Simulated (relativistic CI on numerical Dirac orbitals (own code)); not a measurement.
**Slater and spin-orbit integrals, Bk⁷⁷⁺**

These numbers are calculated, not measured: Dirac-Coulomb-Breit CI, orbitals from a KLI potential per configuration, model QED (radiative potential, 1s self-energy scaled to tabulated hydrogen-like ionisation energies), unscaled Slater integrals (own radial code, finite nucleus).

Slater integrals F^k, G^k are unscaled and averaged over j, outside the closed core [Ne]; ζ comes from projecting the Hamiltonian with its Breit term on Σ l·s of the shell.

- 3s2 3p6 3d2: F^2(3d,3d) = 856390, F^4(3d,3d) = 553820, ζ(3d) = 862550 cm⁻¹; <r>(3d) = 0.1195, <r^2>(3d) = 0.01652 (bohr units).
- 3s2 3p5 3d3: ζ(3p) = 7.0344e+06, F^2(3d,3d) = 855710, F^4(3d,3d) = 553370, F^2(3p,3d) = 739810, G^1(3p,3d) = 779490, G^3(3p,3d) = 521190, ζ(3d) = 858070 cm⁻¹; <r>(3p) = 0.1316, <r^2>(3p) = 0.02024, <r>(3d) = 0.1196, <r^2>(3d) = 0.01654 (bohr units).
- 3s 3p6 3d3: F^2(3d,3d) = 855550, F^4(3d,3d) = 553260, G^2(3s,3d) = 635920, ζ(3d) = 861170 cm⁻¹; <r>(3s) = 0.1296, <r^2>(3s) = 0.01933, <r>(3d) = 0.1196, <r^2>(3d) = 0.01655 (bohr units).

(1) Give the Racah parameters of the d shell in 3s2 3p6 3d2.

Averages of the first 10 configurations, taken without configuration mixing, which lowers the lowest level and can move excited configurations by several eV; other configurations of the list can lie among them:

```csv
Configuration,Parity,States,Average energy above the lowest level (eV)
3s2 3p6 3d2,even,45,329.7
3s2 3p5 3d3,odd,720,1334.7
3s 3p6 3d3,even,240,2556.7
3s2 3p6 3d 4s,even,20,4040.0
3s2 3p6 3d 4p,odd,60,4513.1
3s2 3p6 3d 4d,even,100,4919.6
3s2 3p5 3d2 4s,odd,540,5031.2
3s2 3p6 3d 4f,odd,140,5139.2
3s2 3p5 3d2 4p,even,1620,5504.7
3s2 3p6 4s2,even,1,7805.6
```

Answers

(1) B = F²/49 − 5F⁴/441 = 11198 cm⁻¹ and C = 35F⁴/441 = 43954 cm⁻¹.

The run behind this took 2 s of wall time on one thread of Intel Xeon Platinum 8259CL (Skylake/Cascade Lake). The host was shared with other jobs.
